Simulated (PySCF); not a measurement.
This PySCF input asks for the NMR shieldings of `C1(CF)=CS(=O)(=O)CC1`, C5H7FO2S; the geometry comes from GFN2-xTB.

```python
import basis_set_exchange as bse
import numpy as np
from pyscf import gto, dft
from pyscf.prop import nmr

atoms = """
O    -2.214517    2.113384    0.006042
S    -1.511933    1.049612   -0.652120
O    -1.814545    0.807819   -2.034532
C     0.259454    1.184791   -0.439379
C     0.743225    0.050445    0.026471
C     2.188401   -0.237863    0.298698
F     2.979893    0.841248    0.023059
C    -0.233838   -1.073918    0.280669
C    -1.639184   -0.503428    0.312722
H     0.799322    2.070761   -0.704191
H     2.344335   -0.488381    1.355656
H     2.543897   -1.065624   -0.327918
H     0.016665   -1.586745    1.212099
H    -0.134193   -1.799408   -0.531538
H    -1.951258   -0.210664    1.310229
H    -2.383322   -1.143086   -0.147378
"""
names = dict.fromkeys(["O", "S", "C", "F", "H"], "pcSseg-1")
basis = {el: gto.basis.parse(bse.get_basis(n, elements=[el], fmt="nwchem")) for el, n in names.items()}
mol = gto.M(atom=atoms, basis=basis, charge=0, verbose=0)
mf = dft.RKS(mol, xc="PBE0")
mf.grids.level = 2
mf.grids.alignment = dft.numint.BLKSIZE   # the property module wants whole blocks of grid points
mf.conv_tol = 1e-9
mf.kernel()

calc = nmr.RKS(mf)   # GIAO
C = mf.mo_coeff
Co = C[:, mf.mo_occ > 0]
resp = mf.gen_response(singlet=True, hermi=2)
def vind(x):   # induced exchange potential for any number of trial vectors
    d = np.einsum("pi,xij,qj->xpq", C, 2 * x.reshape(-1, C.shape[1], Co.shape[1]), Co, optimize=True)
    return np.einsum("xpq,pi,qj->xij", resp(d - d.transpose(0, 2, 1)), C, Co, optimize=True).ravel()
mo1, _ = nmr.rhf.solve_mo1(calc, with_cphf=vind)
sigma = calc.kernel(mo1)
for i, s in enumerate(sigma):   # ppm
    print("%2d %-2s %9.2f" % (i, mol.atom_pure_symbol(i), np.trace(s) / 3))
```

**Question.** What are the results?

**Answer.** 
```
 0 O      89.39
 1 S     158.54
 2 O      90.62
 3 C      49.08
 4 C      33.06
 5 C     100.87
 6 F     424.96
 7 C     160.35
 8 C     130.66
 9 H      24.71
10 H      26.47
11 H      26.42
12 H      29.56
13 H      29.10
14 H      28.77
15 H      28.65
```

These numbers come from an equivalent density-fitted implementation of the same equations, which agrees with the script to about 0.01 ppm for H and up to a few tenths of a ppm for heavy atoms, so last digits may differ.

**Question.** Turn these shieldings into chemical shifts. Referencing at the same level of theory: H2O for $^{17}$O (σref 336.08); $^{33}$S (σref 503.73) against CS2; $^{13}$C (σref 186.93), $^{1}$H (σref 31.72) vs TMS; CFCl3 for $^{19}$F (σref 170.95).

**Answer.** Averaging equivalent atoms: O 0/2: 246.1; S 1: 345; C 4: 153.9; C 3: 137.8; C 5: 86.1; C 8: 56.3; C 7: 26.6; F 6: -254.0; H 9: 7.00; H 10/11: 5.28; H 14/15: 3.00; H 12/13: 2.39 ppm. Unscaled 19F shifts against computed CFCl3 carry errors that often reach 10 to 50 ppm. Experimental scales use liquid or dissolved standards, which lie at an offset from isolated H2O (liquid H2O: subtract about 36 ppm).

Size and cost of the density-fitted run: 195 basis functions, 77 s wall time on 1 thread of an Intel Xeon, shared host; peak memory 0.86 GiB.
